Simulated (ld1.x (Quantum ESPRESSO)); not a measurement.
Transferability test, ultrasoft potential for Al

```
Element                 : aluminium (Al)
Generator               : ld1.x (Quantum ESPRESSO) 7.5
Type                    : ultrasoft
Functional              : PBE
Relativity              : scalar-relativistic
Frozen core             : [Ne]
Valence charge          : 3
Reference configuration : 3s2 3p1
Partial waves           : 3s (bound): rcut 2.40, rcutus 2.70 bohr; 3s channel at 3.35 Ry: rcut 2.40, rcutus 2.70 bohr; 3p (bound): rcut 1.80, rcutus 2.25 bohr; 3p channel at 0.2 Ry: rcut 1.80, rcutus 2.25 bohr; 3d channel at 0.25 Ry: rc 2.75 bohr
Local potential         : the d channel
Core correction         : a·sin(br)/r model core, default radius (core density twice the valence density)
Augmentation charge     : PSQ, radius 1.85 bohr
```

Energies are relative to the spin-unpolarised reference configuration 3s2 3p1; without spin polarisation the order of configurations can differ from experiment.

```json
{"valence configuration": "3s2 3p0", "charge": "+1", "ΔE all-electron (eV)": "5.761", "error AE − PS (meV)": "+0.7"}
{"valence configuration": "3s1 3p0", "charge": "+2", "ΔE all-electron (eV)": "24.987", "error AE − PS (meV)": "+9.9"}
{"valence configuration": "3s2 3p0.5", "charge": "+0.5", "ΔE all-electron (eV)": "2.086", "error AE − PS (meV)": "+0.1"}
{"valence configuration": "3s0 3p3", "charge": "0", "ΔE all-electron (eV)": "10.451", "error AE − PS (meV)": "+9.4"}
{"valence configuration": "3s1 3p2", "charge": "0", "ΔE all-electron (eV)": "5.139", "error AE − PS (meV)": "+2.1"}
{"valence configuration": "3s1 3p1", "charge": "+1", "ΔE all-electron (eV)": "11.571", "error AE − PS (meV)": "+2.5"}
{"valence configuration": "3s2 3p1.3", "charge": "-0.3", "ΔE all-electron (eV)": "-0.575", "error AE − PS (meV)": "0.0"}
```

Levels in the configuration 3s2 3p0.5:

| level | all-electron (eV) | pseudo (eV) |
| --- | --- | --- |
| 3s | -11.094 | -11.094 |
| 3p | -5.701 | -5.700 |

The run behind this needed 1.8 s on one thread (processor not recorded).
